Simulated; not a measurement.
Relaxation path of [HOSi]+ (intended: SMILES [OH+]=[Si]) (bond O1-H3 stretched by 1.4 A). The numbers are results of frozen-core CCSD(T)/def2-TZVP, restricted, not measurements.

SMILES: [OH+]=[Si]
```xyz
3

O      0.2802     0.0018     0.0021
Si     1.8086     0.0350     0.0162
H     -2.0888    -0.0368    -0.0184
```
Charge +1, spin multiplicity 1.

Energy above the end point at the optimiser's evaluations (trial steps that it rejected included):

(evaluation, kcal/mol): (1, 129.57); (2, 114.74); (3, 90.81); (4, 56.89); (5, 16.71); (6, 7.86); (7, 0.66); (8, 0.03); (9, 0.00); (10, 0.00); (11, 0.00)

Distances along the way (Å):

```json
[
 {"evaluation": "1", "O1–H3": "2.37", "O1–Si2": "1.53"},
 {"evaluation": "3", "O1–H3": "1.77", "O1–Si2": "1.55"},
 {"evaluation": "5", "O1–H3": "1.17", "O1–Si2": "1.59"},
 {"evaluation": "7", "O1–H3": "1.00", "O1–Si2": "1.56"},
 {"evaluation": "9", "O1–H3": "0.97", "O1–Si2": "1.54"},
 {"evaluation": "11", "O1–H3": "0.97", "O1–Si2": "1.54"}
]
```

Outcome: the intended bonds are there; minimum (C∞v).
